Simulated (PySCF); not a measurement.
**Does the structure fit the spectrum?**

A compound C8H8ClP gives the data below (simulated from a calculation) and was assigned the structure `Clc1cc(C2CC2)ccp1`.

¹³C{¹H} NMR (computed): δ 194.3 (C), 165.7 (CH), 147.2 (C), 138.0 (CH), 136.5 (CH), 25.8 (CH), 23.7 (CH2, 2C).

¹H NMR (400 MHz, computed): δ 9.06 (m, 1H), 7.98 (m, 1H), 7.87 (m, 1H), 1.93 (m, 1H), 1.49 (m, 2H), 1.05 (m, 2H).

How the numbers were obtained: geometry: GFN2-xTB, NMR shieldings at PBE0/pcSseg-1/GIAO, in PySCF (no solvent, relativity neglected, one computed conformer, averaged over atoms made equivalent by symmetry, fast rotation or ring inversion).

Shifts are taken against calculated references (same method and geometry level): ¹H, ¹³C vs TMS.

Question: Compare with the shifts computed for the proposed structure, pairing carbons in order of shift.

Answer: Structure with atom numbers: `[Cl:1][c:2]1[cH:3][c:4]([CH:5]2[CH2:6][CH2:7]2)[cH:8][cH:9][p:10]1`. Hydrogens are named by the atom that carries them.

| atom | computed for proposal | given list | difference |
| --- | --- | --- | --- |
| C2 | 183.4 | 194.3 | -10.9 |
| C9 | 166.6 | 165.7 | +0.9 |
| C4 | 155.5 | 147.2 | +8.3 |
| C8 | 137.3 | 138.0 | -0.7 |
| C3 | 133.4 | 136.5 | -3.1 |
| C5 | 20.9 | 25.8 | -4.9 |
| C6 | 16.0 | 23.7 | -7.7 |
| C7 | 16.0 | 23.7 | -7.7 |

The rms difference is 6.5 ppm and the largest -10.9 ppm at C2 (aromatic carbon bearing chlorine). The proposal doesn't fit.

Question: Which isomer fits?

Answer: SMILES c1(C2CC2)pccc(Cl)c1.

1. δC 194.3: substituted aromatic carbon.
2. δC 165.7, 138.0, 136.5: aromatic CH.
3. δC 147.2: aromatic carbon bearing chlorine.
4. δH 9.06, 7.98, 7.87: hydrogen on an aromatic CH; aromatic region.

Other isomers checked: Clc1pcccc1C1CC1 (rms 8.1 ppm); Clc1cpcc(C2CC2)c1 (rms 14.6 ppm).

The data come from this structure; uniqueness wasn't tested.

Carbons that carry Cl, above all several Cl atoms, come out too deshielded, partly because spin–orbit coupling is missing. Splittings by ³¹P in the carbon and heteronuclear signals aren't shown, as no couplings were computed. Shifts are as computed. Against solution values, carbons near 30 ppm lie about +3 ppm off and those near 130 ppm about +5 ppm; carbons on Cl a further +6 ppm. Of 1211 compounds with measured shifts, 218 miss one by over three times the rms of a fit or turn the order of signals round; such compounds aren't used in these exercises. No couplings were computed; multiplicities are counted from neighbouring protons, with m where these are inequivalent, close in shift, in a saturated or five-membered ring or joined by F or P, and br s for small geminal =CH2 splittings.

Run times: 4 timed runs behind this (PBE0/pcSseg-1 NMR shielding; inputs of 18 atoms) took 32 s to 2.1 min of wall time each, on one thread of Arm Neoverse V1 or Intel Xeon 6975P-C (where recorded). Some hosts were shared with other jobs.
